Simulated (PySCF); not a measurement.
Labels have come off several samples. The candidates:

A. `CC(=O)NC1[SiH2]C[SiH2]1`
B. `C[C@H](O[SiH2][SiH3])C(F)(F)F`
C. `[Si@@H](C#CC)(C)O`

Spectrum 1. ¹H NMR (500 MHz, computed): δ 5.16 (q, 1H), 2.04 (s, 3H), 1.20 (br s, 1H), 0.29 (d, 3H). ¹³C{¹H} NMR (computed): δ 110.5 (C), 88.3 (C), 5.8 (CH3), 0.9 (CH3).

Spectrum 2. ¹H NMR (500 MHz, computed): δ 5.55 (m, 1H), 5.31 (m, 1H), 3.89 (m, 1H), 3.42 (m, 3H), 1.46 (d, 3H). ¹³C{¹H} NMR (computed): δ 134.7 (C), 75.5 (CH), 19.8 (CH3).

Spectrum 3. ¹H NMR (500 MHz, computed): δ 5.40 (br, 1H), 4.98 (m, 2H), 4.69 (m, 2H), 3.01 (m, 1H), 1.88 (s, 3H), 0.38 (m, 1H), 0.23 (m, 1H). ¹³C{¹H} NMR (computed): δ 174.0 (C), 36.1 (CH), 24.0 (CH3), 0.3 (CH2).

In vacuum, averaged over atoms made equivalent by symmetry, fast rotation or ring inversion, single conformer, relativity neglected. GFN2-xTB structure; σ from GIAO-PBE0/pcSseg-1; PySCF.

Scale: TMS for ¹H, ¹³C (reference shieldings calculated alike). Splittings of carbon signals by F and P are missing where no couplings were computed. Where no couplings were computed, multiplicities follow the n + 1 count of equivalent neighbours, and m marks all less simple cases (inequivalent or close neighbours, rings, F or P nearby). Acid and N–H amide carbonyl carbons lie up to 10 ppm further downfield in solution (hydrogen bonding). Shifts are as computed. Against solution values, carbons near 30 ppm lie about +3 ppm off and those near 130 ppm about +5 ppm. Of 1309 compounds with measured shifts, 239 miss one by over three times the rms of a fit or turn the order of signals round; such compounds aren't used in these exercises. OH and NH positions are gas-phase values without hydrogen bonding to other molecules.

Match each spectrum to its structure.

Answers

1–C, 2–B, 3–A.

- Spectrum 1 (C): 4 ¹³C signals; δC 88.3 is an alkyne carbon; δC 5.8 is a propargylic methyl carbon.
- Spectrum 2 (B): 3 ¹³C signals; δC 134.7 is a CF3 carbon; δC 75.5 is an sp3 CH bonded to O.
- Spectrum 3 (A): 4 ¹³C signals; δC 174.0 is an amide carbonyl carbon; δC 36.1 is an sp3 CH bonded to N and 2 Si.

Timing: 3 timed runs behind this (PBE0/pcSseg-1 NMR shielding; inputs of 14 to 19 atoms) needed 22 to 46 s of wall time each, on one thread of various Arm Neoverse processors. The hosts were shared with other jobs, which can slow a run.
